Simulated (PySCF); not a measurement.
Compound: cyclohexylamine, C6H13N.
Atom-mapped SMILES: `[NH2:1][CH:2]1[CH2:3][CH2:4][CH2:5][CH2:6][CH2:7]1` (hydrogens: H8, H9 on N1; H10 on C2; H11, H12 on C3; H13, H14 on C4; H15, H16 on C5; H17, H18 on C6; H19, H20 on C7)

Computed with PBE0-D3(BJ)/def2-SVP geometry optimisation, gas phase in PySCF 2.14.0.

**Question.** What internal coordinates does the optimisation give?

**Answer.** 
```json
{"bond": "N1–C2", "length (pm)": "145.1", "order": "single"}
{"bond": "C2–C3, C2–C7", "length (pm)": "152.9", "order": "single"}
{"bond": "C3–C4, C6–C7", "length (pm)": "152.5", "order": "single"}
{"bond": "C4–C5, C5–C6", "length (pm)": "152.5", "order": "single"}
{"bond": "N1–H8, N1–H9", "length (pm)": "101.9", "order": "single"}
{"bond": "C2–H10", "length (pm)": "110.7", "order": "single"}
{"bond": "C3–H11, C7–H19", "length (pm)": "110.7", "order": "single"}
{"bond": "C3–H12, C7–H20", "length (pm)": "110.2", "order": "single"}
{"bond": "C4–H13, C6–H17", "length (pm)": "110.2", "order": "single"}
{"bond": "C4–H14, C6–H18", "length (pm)": "110.5", "order": "single"}
{"bond": "C5–H15", "length (pm)": "110.5", "order": "single"}
{"bond": "C5–H16", "length (pm)": "110.2", "order": "single"}
```

Bonds in one row agree within 1 pm and their mean is given. Orders are formal, as drawn. A selection of angles:
```json
{"angle": "C2–N1–H8", "degrees": "109.5"}
{"angle": "H8–N1–H9", "degrees": "105.9"}
{"angle": "N1–C2–C3", "degrees": "109.7"}
{"angle": "N1–C2–C7", "degrees": "114.7"}
{"angle": "N1–C2–H10", "degrees": "107.0"}
{"angle": "C3–C2–C7", "degrees": "110.2"}
{"angle": "C3–C2–H10", "degrees": "107.3"}
{"angle": "C2–C3–C4", "degrees": "112.3"}
{"angle": "C2–C3–H11", "degrees": "108.3"}
{"angle": "C2–C3–H12", "degrees": "108.9"}
{"angle": "C4–C3–H11", "degrees": "109.3"}
{"angle": "C4–C3–H12", "degrees": "111.4"}
{"angle": "H11–C3–H12", "degrees": "106.4"}
{"angle": "C3–C4–C5", "degrees": "111.6"}
{"angle": "C3–C4–H13", "degrees": "110.2"}
{"angle": "C3–C4–H14", "degrees": "109.1"}
{"angle": "C5–C4–H13", "degrees": "110.5"}
{"angle": "C5–C4–H14", "degrees": "109.1"}
{"angle": "H13–C4–H14", "degrees": "106.2"}
{"angle": "C4–C5–C6", "degrees": "111.2"}
{"angle": "C4–C5–H15", "degrees": "109.1"}
{"angle": "C4–C5–H16", "degrees": "110.5"}
{"angle": "H15–C5–H16", "degrees": "106.3"}
```

Torsions: N1–C2–C3–C4 179° (antiperiplanar); C2–C3–C4–C5 55° (synclinal); C3–C4–C5–C6 -55° (synclinal); C4–C5–C6–C7 55° (synclinal); C5–C6–C7–C2 -55° (synclinal); N1–C2–C7–C6 179° (antiperiplanar). The mirror-image conformer, all signs reversed, is as good.

Of the pairs four or more bonds apart, H8···H11 is among the closest relative to their van der Waals radii: 2.46 Å, 103 % of the sum of Bondi's values. N1 (primary amine nitrogen) is pyramidal (angles 110.2°, 109.5° and 105.9°, sum 325.5°, 0.39 Å off the plane of its three neighbours). The 6-membered ring C2–C3–C4–C5–C6–C7 has internal angles of 110.2° to 112.4°; it is puckered, 0.23 Å rms from its mean plane, widest ring torsion 55°.

Stationary, but not proved a minimum. The numbers are those of one conformer (H–N1–C2–C3 64° and 180°, N1–C2–C3–C4 179°, C2–C3–C4–C5 55°, C3–C4–C5–C6 -55°, C4–C5–C6–C7 55°).

Timing: the PBE0-D3(BJ)/def2-SVP geometry optimisation behind this (20 atoms in its input) took 42 s of wall time on one thread (processor not recorded).
